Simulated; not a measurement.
Cartesian coordinates (Å):
```xyz
75

Si     0.2736     0.2231    -0.0771
Si    -1.0843    -1.1425     1.2619
Si    -1.0927     1.5703    -1.4305
Si     1.6363    -1.1281    -1.4310
Si     1.6155     1.5799     1.2910
Si    -2.4519    -2.5155    -0.0779
Si    -2.4412     0.1942    -2.7847
Si    -2.4594     0.1967     2.6238
Si    -2.4564     2.9196    -0.0659
Si     0.2824    -2.4894    -2.7923
Si     0.2733    -2.4971     2.6275
Si     0.2677     2.9366    -2.7815
Si     0.2365     2.9218     2.6477
Si     2.9899    -2.4857    -0.0647
Si     2.9913     0.2446    -2.7801
Si     2.9693     0.2145     2.6495
Si     2.9705     2.9456    -0.0653
Si    -3.8210    -1.1594    -1.4334
Si    -3.8329     1.5543     1.2743
Si    -1.0742    -3.8599    -1.4404
Si    -1.0734    -1.1383    -4.1654
Si    -1.1185     1.5538     4.0072
Si    -1.1099     4.2982     1.2895
Si     1.6321    -3.8684     1.2766
Si     1.6104    -1.1425     4.0159
Si     1.6287     1.5894    -4.1546
Si     1.6088     4.3137    -1.4174
Si     4.3539    -1.1272     1.2943
Si     4.3546     1.5959    -1.4130
Si    -5.1970     0.2354    -0.1217
Si     0.2713    -5.2335    -0.0786
Si     0.2778     0.2309    -5.5267
Si     0.2404     0.2044     5.3802
Si     0.2453     5.6745    -0.0603
Si     5.7210     0.2389    -0.0543
H     -3.3093     1.0856    -3.6442
H     -3.3162    -0.7097     3.4779
H     -3.3197     3.7781    -0.9629
H      1.1842    -3.3461    -3.6523
H     -0.6250    -3.3642     3.4823
H     -0.6265     3.7979    -3.6446
H      1.1235     3.7815     3.5201
H      3.8589    -3.3420    -0.9582
H      3.8611    -0.6428    -3.6419
H      3.8258     1.1090     3.5173
H      3.8263     3.8120     0.8311
H     -4.6719    -2.0357    -2.3264
H     -4.6877     2.4346     2.1585
H     -1.9538    -4.7149    -2.3254
H     -1.9487    -2.0249    -5.0227
H     -2.0073     2.4334     4.8579
H     -2.0005     5.1445     2.1714
H      2.5150    -4.7193     2.1619
H      2.4938    -2.0251     4.8691
H      2.5082     2.4788    -5.0047
H      2.4903     5.1707    -2.2982
H      5.2073    -2.0088     2.1785
H      5.2092     2.4843    -2.2891
H     -6.0092     1.1325    -1.0246
H     -6.1563    -0.5818     0.7089
H      1.1284    -6.1364    -0.9319
H     -0.6022    -6.1026     0.7947
H      1.1461    -0.6289    -6.4130
H     -0.5886     1.0964    -6.4092
H      1.0969     1.0732     6.2693
H     -0.6217    -0.6683     6.2599
H      1.1060     6.5591     0.8087
H     -0.6212     6.5581    -0.9247
H      6.5990     1.1043     0.8168
H      6.6114    -0.6207    -0.9184
C     -3.4655    -3.6130     1.0718
C     -4.8119    -3.6987     1.0720
H     -2.8952    -4.2260     1.7970
H     -5.4360    -3.1135     0.3734
H     -5.3537    -4.3597     1.7714
```
Charge 0, multiplicity 1.

Task: Predict the LUMO, dipole moment, total energy, HOMO and HOMO–LUMO gap from PBE0-D3(BJ)/def2-SVP // PBE-D3(BJ)/def2-SVP run with an electronic-structure code.

Result: 
The LUMO is -1.77 eV. The dipole moment is 0.97 D and the total energy is -10224.6679 Ha. The HOMO comes out as -6.94 eV and the HOMO–LUMO gap is 5.17 eV.
